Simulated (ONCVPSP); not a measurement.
# plutonium, ONCV: configuration errors across variants

ONCVPSP 4.0.1 input, shortened (lines: element, Z, core and valence counts, functional; n l f; lmax; l rc ep ncon nbas qcut; lloc lpopt rc5 dvloc0; l nproj debl; icmod fcfact rcfact), PBE, scalar-relativistic:

```
  Pu 94.00   13    5        4      upf
    1    0    2.00
    2    0    2.00
    2    1    6.00
    3    0    2.00
    3    1    6.00
    3    2   10.00
    4    0    2.00
    4    1    6.00
    4    2   10.00
    4    3   14.00
    5    0    2.00
    5    1    6.00
    5    2   10.00
    5    3    5.50
    6    0    2.00
    6    1    6.00
    6    2    0.50
    7    0    2.00
    3
    0    2.60    0.00    4    9    3.60
    1    1.90    0.00    4    7    5.00
    2    3.55    0.00    4    9    5.10
    3    1.75    0.00    3    8    9.70
    4    5    1.50    0.00
    0    2    0.50
    1    2    0.60
    2    3    0.30
    3    1    0.40
    3    2.00    1.40
```

In the p channel the program set the typed energies aside and used -0.865, 0.250 Ha.

All-electron excitation energies from the reference (eV): (1) 5f6 6s2 6p6 6d0 7s2 -0.624; (2) 5f6 6s2 6p6 6d0 7s1 5.705; (3) 5f6 6s2 6p6 6d0 7s0 17.425; (4) 5f6 6s2 6p6 6d0 7s0 7p2 5.602.

2 further variants failed, have other tests or another functional or relativity, and are left out.

A true bound ghost makes a file unfit for plane-wave use even where its test errors are small: the radial tests pick states by their node count and pass the ghost by.

Errors AE − PS in meV (a dash: test not solved or not reliable):

```csv
change,(1),(2),(3),(4),bound ghosts,GHOST(+) flags above zero
base,-28,-18,-13,-9.4,s,p
s: qcut 2.9; p: qcut 4; d: qcut 4.1; f: qcut 7.8,–,-8.7,-2.5,-1.5,s,p
"local potential polynomial inside 1.65 bohr (lpopt 5, dvloc0 2 Ha)",-21,-18,-14,-10,none,none
f: rc 2.58,-7.8,+5.5,+15,+13,s,p
d: nproj 1,-28,-18,-13,-9.4,s,p
"core correction Teter function, fcfact 4.5, rcfact 1.4",-29,-20,-17,-13,s,p
d: nbas 8,-28,-18,-13,-9.3,s,p
```

(1) Give the same row for: local potential polynomial inside 1.50 bohr (lpopt 5, dvloc0 2 Ha).

Results:

(1) -19, -17, -13, -9.6; bound ghosts: none; GHOST(+) flags above zero: s, p.

Timing: 8 timed runs behind this took 7.7 to 9.8 s of wall time each (median 8.4 s), on one thread (processor not recorded).
